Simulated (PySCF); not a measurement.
PySCF was given this input:
```python
from pyscf import gto, scf, dft

mol = gto.M(
    atom='''
S     0.01164702   -0.00345740    0.31572720
O    -0.03156227    1.26296905   -0.30120014
O     0.00826823   -1.25605426   -0.33025426
''',
    basis='sto-3g',
    charge=1,
    spin=1,
    verbose=4,
)

mf = dft.UKS(mol)
mf.xc = 'pbe0'
mf = mf.density_fit(auxbasis='def2-universal-jkfit')
mf.kernel()
```

### Question
Estimate the <S^2> that DF-PBE0/STO-3G (PySCF) returns for this input.

### Answer
0.757

### Question
Give the HOMO energy at the level DF-PBE0/STO-3G.

### Answer
-15.93 eV

### Question
Give the nuclear repulsion energy at the level DF-PBE0/STO-3G.

### Answer
109.5631 Eh

### Question
What number of basis functions does DF-PBE0/STO-3G give?

### Answer
19

These values belong to the state on which the SCF converged, which isn't shown to be the lowest.
